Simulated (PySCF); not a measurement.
PySCF input for C2H4N2OSi, SMILES C(/O[SiH3])=N\C#N, PBE0/def2-TZVP. Geometry optimised at B3LYP-D3(BJ)/def2-SVP. The structure was generated by enumeration; whether it is a known compound was not checked. One conformer was computed; it need not be the lowest.

```python
import numpy as np
from pyscf import gto, scf, dft, lo
from pyscf.data import radii
from pyscf.prop.polarizability import rks as pol

mol = gto.M(
    atom='''
    N    -0.37350367   -3.33822728   -0.00000000
    C    -0.23996681   -2.18093201    0.00000000
    N    -0.19338532   -0.84970226    0.00000000
    C     0.91988283   -0.21184554    0.00000000
    O     0.94995964    1.10118142    0.00000000
    Si   -0.50648138    2.04372103    0.00000000
    H     1.91559690   -0.68374304    0.00000000
    H    -1.27596336    1.75225613   -1.23270124
    H    -1.27596337    1.75225613    1.23270123
    H     0.01611878    3.42985708    0.00000000
    ''',
    basis='def2-TZVP',
    charge=0,
    spin=0,
    symmetry=True,
    max_memory=1600,
    verbose=4,
)
mf = dft.RKS(mol, xc='pbe0').density_fit(auxbasis='def2-universal-jkfit')
mf.grids.level = 3
mf.conv_tol = 1e-10
mf.max_cycle = 100
mf.kernel()
mf.analyze()

# [left out here: the lines that compute and print the populations, bond orders and multipoles]
```

Output:

```
PySCF version 2.14.0

[INPUT] verbose = 4
[INPUT] num. atoms = 10
[INPUT] num. electrons = 52
[INPUT] charge = 0
[INPUT] spin (= nelec alpha-beta = 2S) = 0
[INPUT] symmetry True subgroup None
[INPUT] Mole.unit = angstrom
[INPUT] Symbol           X                Y                Z      unit          X                Y                Z       unit  Magmom
[INPUT]  1 N     -0.373503670000  -3.338227280000   0.000000000000 AA   -0.705819642820  -6.308335300752   0.000000000000 Bohr   0.0
[INPUT]  2 C     -0.239966810000  -2.180932010000   0.000000000000 AA   -0.453471549886  -4.121364195197   0.000000000000 Bohr   0.0
[INPUT]  3 N     -0.193385320000  -0.849702260000   0.000000000000 AA   -0.365445291311  -1.605704558824   0.000000000000 Bohr   0.0
[INPUT]  4 C      0.919882830000  -0.211845540000   0.000000000000 AA    1.738326615390  -0.400330051311   0.000000000000 Bohr   0.0
[INPUT]  5 O      0.949959640000   1.101181420000   0.000000000000 AA    1.795163548990   2.080931297260   0.000000000000 Bohr   0.0
[INPUT]  6 Si    -0.506481380000   2.043721030000   0.000000000000 AA   -0.957111095392   3.862073021714   0.000000000000 Bohr   0.0
[INPUT]  7 H      1.915596900000  -0.683743040000   0.000000000000 AA    3.619953506066  -1.292087085178   0.000000000000 Bohr   0.0
[INPUT]  8 H     -1.275963360000   1.752256130000  -1.232701240000 AA   -2.411221295380   3.311284185790  -2.329467737012 Bohr   0.0
[INPUT]  9 H     -1.275963370000   1.752256130000   1.232701230000 AA   -2.411221314277   3.311284185790   2.329467718114 Bohr   0.0
[INPUT] 10 H      0.016118780000   3.429857080000   0.000000000000 AA    0.030460079662   6.481490527600   0.000000000000 Bohr   0.0

nuclear repulsion = 255.322124648439
point group symmetry = Cs
symmetry origin: [-2.18045324e-09  1.70803542e-17 -3.63408867e-10]
symmetry axis x: [1.00000000e+00 5.44797678e-10 2.02552628e-11]
symmetry axis y: [ 5.44797678e-10 -1.00000000e+00  8.96857063e-11]
[...]
MO #188 (A" #63), energy= 5.19971941751028 occ= 0
MO #189 (A' #126), energy= 5.20521565443226 occ= 0
MO #190 (A' #127), energy= 5.28843302554058 occ= 0
MO #191 (A" #64), energy= 5.44332023236368 occ= 0
MO #192 (A' #128), energy= 5.45376186447155 occ= 0
MO #193 (A" #65), energy= 5.47516756994445 occ= 0
MO #194 (A' #129), energy= 5.47912441039778 occ= 0
MO #195 (A' #130), energy= 5.65537203341197 occ= 0
MO #196 (A" #66), energy= 5.84717484849745 occ= 0
MO #197 (A" #67), energy= 5.87648631617108 occ= 0
MO #198 (A' #131), energy= 5.93013479906283 occ= 0
MO #199 (A' #132), energy= 6.01978857262633 occ= 0
MO #200 (A' #133), energy= 6.13094916580723 occ= 0
MO #201 (A" #68), energy= 6.16333224518236 occ= 0
MO #202 (A' #134), energy= 6.23013336849718 occ= 0
MO #203 (A' #135), energy= 6.29645423287563 occ= 0
MO #204 (A" #69), energy= 6.47751758581001 occ= 0
MO #205 (A' #136), energy= 6.54027961730088 occ= 0
MO #206 (A' #137), energy= 6.63236765147608 occ= 0
MO #207 (A' #138), energy= 6.7061995335357 occ= 0
MO #208 (A" #70), energy= 6.73870634883842 occ= 0
MO #209 (A' #139), energy= 7.0006498817105 occ= 0
MO #210 (A' #140), energy= 7.07642956477011 occ= 0
MO #211 (A' #141), energy= 10.9899310036879 occ= 0
MO #212 (A' #142), energy= 22.9346943928875 occ= 0
MO #213 (A' #143), energy= 23.2910034811392 occ= 0
MO #214 (A' #144), energy= 32.2440614389743 occ= 0
MO #215 (A' #145), energy= 32.7717017685757 occ= 0
MO #216 (A' #146), energy= 43.8753963629648 occ= 0
 ** Mulliken pop on meta-lowdin orthogonal AOs  **
 ** Mulliken pop  **
pop of  0 N 1s            1.99992
pop of  0 N 2s            1.57807
pop of  0 N 3s            0.01616
pop of  0 N 4s            0.00044
pop of  0 N 5s            0.00012
pop of  0 N 2px           1.12890
pop of  0 N 2py           1.43590
pop of  0 N 2pz           1.09132
pop of  0 N 3px           0.00147
pop of  0 N 3py           0.00208
pop of  0 N 3pz           0.00147
pop of  0 N 4px           0.00007
pop of  0 N 4py           0.00138
pop of  0 N 4pz           0.00002
pop of  0 N 3dxy          0.00339
pop of  0 N 3dyz          0.00307
pop of  0 N 3dz^2         0.00252
pop of  0 N 3dxz          0.00005
pop of  0 N 3dx2-y2       0.00738
pop of  0 N 4dxy          0.00006
pop of  0 N 4dyz          0.00005
pop of  0 N 4dz^2         0.00011
pop of  0 N 4dxz          0.00000
pop of  0 N 4dx2-y2       0.00030
pop of  0 N 4f-3          0.00055
pop of  0 N 4f-2          0.00000
pop of  0 N 4f-1          0.00035
pop of  0 N 4f+0          0.00005
pop of  0 N 4f+1          0.00001
pop of  0 N 4f+2          0.00008
pop of  0 N 4f+3          0.00019
pop of  1 C 1s            1.99990
pop of  1 C 2s            0.87089
pop of  1 C 3s            0.01259
pop of  1 C 4s            0.00110
pop of  1 C 5s            0.00027
pop of  1 C 2px           0.96451
pop of  1 C 2py           0.95695
pop of  1 C 2pz           0.97795
pop of  1 C 3px           0.00279
pop of  1 C 3py           0.01748
pop of  1 C 3pz           0.00104
pop of  1 C 4px           0.00020
pop of  1 C 4py           0.00109
pop of  1 C 4pz           0.00005
pop of  1 C 3dxy          0.00399
pop of  1 C 3dyz          0.00366
pop of  1 C 3dz^2         0.00071
pop of  1 C 3dxz          0.00019
pop of  1 C 3dx2-y2       0.00177
pop of  1 C 4dxy          0.00042
pop of  1 C 4dyz          0.00013
pop of  1 C 4dz^2         0.00008
pop of  1 C 4dxz          0.00004
pop of  1 C 4dx2-y2       0.00025
pop of  1 C 4f-3          0.00258
pop of  1 C 4f-2          0.00007
pop of  1 C 4f-1          0.00173
pop of  1 C 4f+0          0.00045
pop of  1 C 4f+1          0.00010
pop of  1 C 4f+2          0.00068
pop of  1 C 4f+3          0.00126
pop of  2 N 1s            1.99993
pop of  2 N 2s            1.32036
pop of  2 N 3s            0.00924
pop of  2 N 4s            0.00067
pop of  2 N 5s            0.00009
pop of  2 N 2px           1.43811
pop of  2 N 2py           1.20223
pop of  2 N 2pz           1.28846
pop of  2 N 3px           0.00576
pop of  2 N 3py           0.00492
pop of  2 N 3pz           0.00340
pop of  2 N 4px           0.00032
pop of  2 N 4py           0.00114
pop of  2 N 4pz           0.00022
pop of  2 N 3dxy          0.00214
pop of  2 N 3dyz          0.00037
pop of  2 N 3dz^2         0.00356
pop of  2 N 3dxz          0.00264
pop of  2 N 3dx2-y2       0.00345
pop of  2 N 4dxy          0.00014
pop of  2 N 4dyz          0.00010
pop of  2 N 4dz^2         0.00032
pop of  2 N 4dxz          0.00008
pop of  2 N 4dx2-y2       0.00021
pop of  2 N 4f-3          0.00101
pop of  2 N 4f-2          0.00009
pop of  2 N 4f-1          0.00027
pop of  2 N 4f+0          0.00025
pop of  2 N 4f+1          0.00027
pop of  2 N 4f+2          0.00003
pop of  2 N 4f+3          0.00029
pop of  3 C 1s            1.99991
pop of  3 C 2s            0.94462
pop of  3 C 3s            0.00653
pop of  3 C 4s            0.00151
pop of  3 C 5s            0.00028
pop of  3 C 2px           1.04075
pop of  3 C 2py           0.83206
pop of  3 C 2pz           0.83470
pop of  3 C 3px           0.00942
pop of  3 C 3py           0.00962
pop of  3 C 3pz           0.00191
pop of  3 C 4px           0.00149
pop of  3 C 4py           0.00142
pop of  3 C 4pz           0.00019
pop of  3 C 3dxy          0.00436
pop of  3 C 3dyz          0.00501
pop of  3 C 3dz^2         0.00223
pop of  3 C 3dxz          0.00207
pop of  3 C 3dx2-y2       0.00363
pop of  3 C 4dxy          0.00041
pop of  3 C 4dyz          0.00004
pop of  3 C 4dz^2         0.00013
pop of  3 C 4dxz          0.00003
pop of  3 C 4dx2-y2       0.00059
pop of  3 C 4f-3          0.00105
pop of  3 C 4f-2          0.00003
pop of  3 C 4f-1          0.00071
pop of  3 C 4f+0          0.00046
pop of  3 C 4f+1          0.00081
pop of  3 C 4f+2          0.00003
pop of  3 C 4f+3          0.00024
pop of  4 O 1s            1.99995
pop of  4 O 2s            1.60626
pop of  4 O 3s            0.00371
pop of  4 O 4s            0.00098
pop of  4 O 5s            0.00010
pop of  4 O 2px           1.74758
pop of  4 O 2py           1.39178
pop of  4 O 2pz           1.72769
pop of  4 O 3px           0.00451
pop of  4 O 3py           0.00356
pop of  4 O 3pz           0.00343
pop of  4 O 4px           0.00149
pop of  4 O 4py           0.00040
pop of  4 O 4pz           0.00072
pop of  4 O 3dxy          0.00203
pop of  4 O 3dyz          0.00085
pop of  4 O 3dz^2         0.00248
pop of  4 O 3dxz          0.00135
pop of  4 O 3dx2-y2       0.00415
pop of  4 O 4dxy          0.00031
pop of  4 O 4dyz          0.00004
pop of  4 O 4dz^2         0.00033
pop of  4 O 4dxz          0.00017
pop of  4 O 4dx2-y2       0.00026
pop of  4 O 4f-3          0.00046
pop of  4 O 4f-2          0.00005
pop of  4 O 4f-1          0.00024
pop of  4 O 4f+0          0.00017
pop of  4 O 4f+1          0.00011
pop of  4 O 4f+2          0.00006
pop of  4 O 4f+3          0.00011
pop of  5 Si 1s           1.99999
pop of  5 Si 2s           1.99971
pop of  5 Si 3s           1.05710
pop of  5 Si 4s           0.00573
pop of  5 Si 5s           0.00022
pop of  5 Si 2px          1.99988
pop of  5 Si 2py          1.99988
pop of  5 Si 2pz          1.99989
pop of  5 Si 3px          0.56908
pop of  5 Si 3py          0.71274
pop of  5 Si 3pz          0.85735
pop of  5 Si 4px          0.01287
pop of  5 Si 4py          0.01111
pop of  5 Si 4pz          0.01327
pop of  5 Si 5px          0.00117
pop of  5 Si 5py          0.00064
pop of  5 Si 5pz          0.00029
pop of  5 Si 6px          0.00006
pop of  5 Si 6py          0.00005
pop of  5 Si 6pz          0.00003
pop of  5 Si 3dxy         0.00872
pop of  5 Si 3dyz         0.00318
pop of  5 Si 3dz^2        0.00731
pop of  5 Si 3dxz         0.01237
pop of  5 Si 3dx2-y2      0.00748
pop of  5 Si 4dxy         0.00178
pop of  5 Si 4dyz         0.00028
pop of  5 Si 4dz^2        0.00193
pop of  5 Si 4dxz         0.00250
pop of  5 Si 4dx2-y2      0.00250
pop of  5 Si 4f-3         0.00057
pop of  5 Si 4f-2         0.00014
pop of  5 Si 4f-1         0.00023
pop of  5 Si 4f+0         0.00007
pop of  5 Si 4f+1         0.00123
pop of  5 Si 4f+2         0.00026
pop of  5 Si 4f+3         0.00078
pop of  6 H 1s            0.85164
pop of  6 H 2s            0.00794
pop of  6 H 3s            0.00363
pop of  6 H 2px           0.00104
pop of  6 H 2py           0.00062
pop of  6 H 2pz           0.00003
pop of  7 H 1s            1.06828
pop of  7 H 2s            0.00482
pop of  7 H 3s            0.00073
pop of  7 H 2px           0.00122
pop of  7 H 2py           0.00036
pop of  7 H 2pz           0.00325
pop of  8 H 1s            1.06828
pop of  8 H 2s            0.00482
pop of  8 H 3s            0.00073
pop of  8 H 2px           0.00122
pop of  8 H 2py           0.00036
pop of  8 H 2pz           0.00325
pop of  9 H 1s            1.07315
pop of  9 H 2s            0.00474
pop of  9 H 3s            0.00064
pop of  9 H 2px           0.00070
pop of  9 H 2py           0.00399
pop of  9 H 2pz           0.00002
 [note: PySCF takes these on meta-Lowdin orbitals]
 ** Mulliken atomic charges  **
charge of    0N =     -0.27550
charge of    1C =      0.17507
charge of    2N =     -0.29006
charge of    3C =      0.29373
charge of    4O =     -0.50537
charge of    5Si =      0.70759
charge of    6H =      0.13510
charge of    7H =     -0.07866
charge of    8H =     -0.07866
charge of    9H =     -0.08324
Dipole moment(X, Y, Z, Debye):  1.33004,  4.98239, -0.00000
Mulliken charges [-0.0719 -0.0403 -0.2614  0.2188 -0.2958  0.2966  0.146   0.0068  0.0068
 -0.0058] spin [0. 0. 0. 0. 0. 0. 0. 0. 0. 0.]
lowdin charges [ 0.0261 -0.3139  0.1262 -0.3012  0.1528  0.2578  0.1397 -0.0279 -0.0279
 -0.0318] spin [0. 0. 0. 0. 0. 0. 0. 0. 0. 0.]
meta_lowdin charges [-0.2755  0.1751 -0.2901  0.2937 -0.5054  0.7076  0.1351 -0.0787 -0.0787
 -0.0832] spin [0. 0. 0. 0. 0. 0. 0. 0. 0. 0.]
IAO charges [-0.3034  0.2232 -0.3316  0.2883 -0.5347  0.8368  0.1647 -0.113  -0.113
 -0.1173] spin [0. 0. 0. 0. 0. 0. 0. 0. 0. 0.]
bond order N1-C2: Mayer 3.002, Wiberg (Lowdin) 3.270
bond order N1-N3: Mayer 0.036, Wiberg (Lowdin) 0.222
bond order C2-N3: Mayer 1.220, Wiberg (Lowdin) 1.631
bond order C2-C4: Mayer 0.048, Wiberg (Lowdin) 0.342
bond order N3-C4: Mayer 1.629, Wiberg (Lowdin) 2.043
bond order N3-O5: Mayer 0.025, Wiberg (Lowdin) 0.191
bond order C4-O5: Mayer 1.257, Wiberg (Lowdin) 1.846
bond order N3-Si6: Mayer 0.073, Wiberg (Lowdin) 0.108
bond order C4-Si6: Mayer 0.028, Wiberg (Lowdin) 0.220
bond order O5-Si6: Mayer 0.934, Wiberg (Lowdin) 1.264
bond order C4-H7: Mayer 0.942, Wiberg (Lowdin) 0.859
bond order Si6-H8: Mayer 0.949, Wiberg (Lowdin) 0.967
bond order Si6-H9: Mayer 0.949, Wiberg (Lowdin) 0.967
bond order Si6-H10: Mayer 0.954, Wiberg (Lowdin) 0.968
dipole / D [ 1.33    4.9824 -0.    ] traceless quadrupole (Buckingham) / D A [[  9.0101  -8.4045   0.    ]
 [ -8.4045 -15.5529  -0.    ]
 [  0.      -0.       6.5427]]
ESP charges [-0.4927  0.4356 -0.3781  0.4069 -0.3305  0.374   0.0889 -0.0353 -0.0353
 -0.0335]
Isotropic polarizability 66.4049141796
Polarizability anisotropy 50.7017704308
 [note: both in bohr^3; PySCF takes this anisotropy from the diagonal elements only, leaving out the xy element of 6.33, so the rotationally invariant anisotropy is slightly larger]
```

The calculation finished and met its thresholds.

Cost: about 90 core-seconds (a rough figure).
